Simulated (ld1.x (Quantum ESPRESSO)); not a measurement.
## neptunium: RRKJ pseudisation with LDA (PZ), scalar-relativistic reference atom.

Np (Z = 93), norm-conserving RRKJ (Kleinman–Bylander form), made with ld1.x (Quantum ESPRESSO) 7.5 (LDA (PZ), scalar-relativistic). Core [Xe] 4f14 5d10, reference 5f3.5 6s2 6p6 6d1.5 7s2 7p0. Waves: 6p (bound): rc 2.05 bohr; 6d (bound): rc 3.10 bohr; 5f (bound): rc 1.25 bohr; 6s (bound): rc 1.60 bohr. Local part: the s channel. Core correction: a·sin(br)/r model core inside 0.85 bohr.

Occupied shells without a wave of their own: 7s. They enter only through the test configuration that unscreens the potential, and ld1.x also counts them in the model core charge.

All-electron outer shells of the reference configuration (LDA (PZ), scalar-relativistic, ld1.x):

| shell | level (eV) | outermost node (bohr) | outermost maximum (bohr) |
| --- | --- | --- | --- |
| 5p | -219.61 | 0.40 | 0.69 |
| 5d | -106.85 | 0.42 | 0.78 |
| 6s | -51.63 | 0.76 | 1.31 |
| 6p | -25.21 | 0.87 | 1.58 |
| 5f | -5.99 | 0.43 | 1.02 |
| 7s | -4.68 | 1.70 | 3.34 |
| 6d | -2.82 | 1.04 | 2.32 |
| 7p | -1.26 | 2.15 | 4.79 |

(1) Estimate the cutoffs (Ry, on a coarse ladder) from which the occupation-weighted sum of valence levels, in a spherical-Bessel basis at the reference potential, stays within 10 and 1 mRy of its value at 400 Ry.

(2) What does a ghost test show?

(3) Which valence shell sets the plane-wave cutoff?

(4) Tests: 5f4 6s2 6p6 6d1 7s2 7p0; 5f4 6s2 6p6 6d1 7s1 7p0; 5f4 6s2 6p6 6d1 7s0 7p0; 5f4 6s1 6p6 6d1 7s2 7p0; 5f3 6s2 6p6 6d2 7s1 7p0; 5f4 6s2 6p6 6d2 7s1 7p0; 5f3 6s2 6p6 6d0 7s0 7p0. Which has the largest error in its energy relative to the reference configuration, and how large is it?

Answers

(1) 110 Ry and 120 Ry.

(2) No extra level below or beside the all-electron valence levels (p, d, f, s tested).

(3) 5f: its level needs 110 Ry to come within 1 mRy, against 90 Ry for 6s.

(4) 5f3 6s2 6p6 6d0 7s0 7p0, with -1674 meV (all-electron minus pseudo) on +71.32 eV.

ld1.x takes every shell without a wave as core, so the model core holds the 7s electrons as well and exchange and correlation see them twice. This cancels in the reference configuration, but the file is broken for other ones, and its errors say nothing about a proper core correction.

Time and hardware: the run behind this took 3 s of wall time on one thread (processor not recorded).
